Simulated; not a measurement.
Reactions of `Cl[CH]1[CH2][GeH2]1`.

Isolated molecules relaxed with PBE0-D4/def2-TZVP; ΔE leaves out vibrations. CCSD(T)/CBS is the MP2 limit (def2-TZVPP, def2-QZVPP) plus CCSD(T) − MP2 in def2-TZVPP, frozen cores. This one scheme is used for every species, atoms too. Open shells (•) are unrestricted, without spin–orbit coupling. Spin–orbit coupling would lower the free atoms: a little for C, Cl; clearly for Ge. For Ge, Se outer-core shells are correlated without core-valence functions, so the limit isn't a true one: a few kJ/mol of doubt a bond, and 10 to 20 or more in all where bonds break to atoms. Scalar relativity is left out up to krypton. Each species was taken in one conformer, which may not be the lowest.

(1) Order these by ΔE at CCSD(T)/CBS, lowest first. (Best estimate.)
A. `Cl[CH]1[CH2][GeH2]1` + H₂ → `[CH2]1[CH2][GeH2]1` + HCl
B. `Cl[CH]1[CH2][GeH2]1` → 2 C• + Cl• + Ge• + 5 H•
C. `Cl[CH]1[CH2][GeH2]1` + H₂Se → `[SeH][CH]1[CH2][GeH2]1` + HCl
D. `Cl[CH]1[CH2][GeH2]1` → `C[CH2][Ge][Cl]`

Largest T1 diagnostic: 0.012, for `C[CH2][Ge][Cl]`.

Results:

(1) D (-216.9 kJ/mol), A (-86.2 kJ/mol), C (-28.0 kJ/mol), B (+2983.8 kJ/mol).

Wall-clock times of runs on species here (2 to 9 atoms): CCSD(T)/def2-QZVPP single point (3 runs), 0.15 to 7.5 s each on 2 threads; PBE0-D4/def2-TZVP vibrational analysis (6 runs), 0.15 s to 2.1 min each on 2 to 4 threads. They ran on various AMD EPYC, Arm Neoverse and Intel Xeon processors (where recorded). Some hosts were shared, and the program was a development build.
